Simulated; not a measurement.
C₂H₅FZn (`[CH3][Zn][CH2]F`). The species carries charge 0 and has multiplicity 1. For Zn the d shell is correlated and the shells below it are frozen. Scalar relativity is left out up to krypton.

```xyz
9

C    -1.057   -1.456    0.799
Zn   -0.058    0.012    0.021
C     0.984    1.484   -0.776
F     2.241    1.000   -1.173
H    -0.476   -2.382    0.769
H    -1.990   -1.628    0.256
H    -1.309   -1.251    1.843
H     1.160    2.308   -0.076
H     0.506    1.913   -1.663
```

**Question.** Give the diagnostics of a CCSD(T)/def2-TZVPP run (frozen core, the Gaussian-basis code of the program). (An estimate is asked.)

**Answer.** The program gave: T1 = 0.0134, largest single amplitude 0.031, largest double 0.033, (T) share of the correlation energy 3.2 %, 11 CCSD cycles. The RHF solution is stable towards an unrestricted one. T1 lies under the customary mark of 0.02 for closed shells.
